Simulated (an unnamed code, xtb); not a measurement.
Two structures of CH6Al2O

Structure I is `[CH2]1[AlH][OH+][AlH2-]1`, a singlet and structure II is a singlet given by its coordinates. Both are isolated molecules in the gas phase, relaxed with PBE0-D3(BJ)/def2-SVP.

I (Å):

```xyz
10

C     0.5166   -0.6030    1.5467
Al    0.5004   -0.9392   -0.4471
Al    0.6056    1.2737    1.2067
O     0.5945    1.0591   -0.5695
H    -0.3913   -0.9313    2.0813
H     1.8615   -1.4551   -1.1160
H     0.6778    2.7658    1.7319
H    -0.9029   -1.3262   -1.1159
H     1.3890   -1.0159    2.0815
H     0.6216    1.6341   -1.3395
```

II (Å):

```xyz
10

C    -0.7056    0.5305    0.6067
Al   -2.5686    0.4228   -0.0951
Al   -0.5304    0.3474    2.8485
O    -1.8115    0.3411    1.6222
H    -3.0519   -0.9928   -0.6185
H    -3.3054    1.7978   -0.3740
H    -0.0513   -0.3530    0.5362
H    -0.2204    1.5150    0.7002
H     0.0247   -1.0684    3.2650
H    -0.2276    1.7441    3.5143
```

Close contacts (Å): C1–Al2 1.99, C1–Al3 2.26, C1–O4 1.51, Al2–O4 1.88, Al3–O4 1.77, C1–H7 1.10, C1–H8 1.10, Al2–H5 1.58, Al2–H6 1.58, Al3–H9 1.58, Al3–H10 1.58.

**Question.** Which of the two would you expect CCSD(T)/def2-SVP + ΔMP2/def2-TZVPP electronic energies to favour?

**Answer.** Structure I; the calculation gives E(II) − E(I) = +161.5 kJ/mol.

Level by level:

| level | geometry | E(II) − E(I) (kJ/mol) | departure from the last row (kJ/mol) | job, with rough time for the two |
| --- | --- | --- | --- | --- |
| PBE0-D3(BJ)/def2-SVP | PBE0-D3(BJ)/def2-SVP | +167.3 | +5.9 | optimisation, 29 s |
| HF/def2-SVP | PBE0-D3(BJ)/def2-SVP | +168.8 | +7.3 | part of the CCSD(T) run |
| MP2/def2-SVP | PBE0-D3(BJ)/def2-SVP | +170.5 | +9.0 | part of the CCSD(T) run |
| CCSD(T)/def2-SVP | PBE0-D3(BJ)/def2-SVP | +162.5 | +1.0 | single point |
| CCSD(T)/def2-SVP + ΔMP2/def2-TZVPP | PBE0-D3(BJ)/def2-SVP | +161.5 |  | single point, 13 s |

None of the levels shown reverses the order. The largest departure from CCSD(T)/def2-SVP + ΔMP2/def2-TZVPP is that of MP2/def2-SVP, 9.0 kJ/mol. Levels run at GFN2-xTB geometries aren't shown. The last row adds to CCSD(T) the change of the MP2 difference between the two basis sets, here −1.0 kJ/mol.

With harmonic frequencies from PBE0-D3(BJ)/def2-SVP (ideal gas, rigid rotor, one conformer each, 600 K, 1 atm): the zero-point term adds −7.3 kJ/mol; ΔH is +153.6 and ΔG +151.4 kJ/mol.

The correlated steps freeze 12 core orbitals. Run with the unnamed code; the last row on 2 threads of Arm Neoverse V2 on a shared host.
